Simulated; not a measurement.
Results of a calculation; reference values are marked as such.
Fractional charge and spin in the 7s shell of uranium: the spin-up occupation runs from 0 to 1 and the spin-down occupation from 0 to 1; the fullest corner is U, [Rn] 5f(up 1.5, down 1.5) 6d(up 0.5, down 0.5) 7s(up 1, down 1). Level of theory: scalar-relativistic Kohn-Sham, PBE, spin-polarised, spherical densities, finite nucleus; Fermi nuclear charge, rms radius of each element as measured or else 0.836 A^(1/3) + 0.57 fm (a radial shooting solver on a logarithmic mesh with Libxc functionals). Energy (eV) minus the two flat planes that join the four corners (they meet along the diagonal where the two added fractions sum to one electron); zero is where a piecewise linear energy would lie.

| down \ up | 0 | 0.5 | 1 |
|---|---|---|---|
| 0 | 0.000 | -0.663 | 0.000 |
| 0.5 | -0.663 | 0.162 | -0.589 |
| 1 | 0.000 | -0.589 | 0.000 |

Corners above the fullest one (they belong to U+ and the next ion): (up 1, down 0) 6.535 eV, (up 0, down 1) 6.535 eV, (up 0, down 0) 18.731 eV. With half an added electron in each spin the energy lies 0.162 eV from the planes, and with half an added electron in spin up alone -0.663 eV. The planes are only a guide here: the flat-plane condition holds for ground states with one frontier orbital, while this shell lies below other occupied shells, so the corners above the fullest one are inner-hole states and not the ground states of those ions.

Cost: 6 timed runs behind this took 0.5 to 0.53 s of wall time each (median 0.52 s), on one thread (processor not recorded).
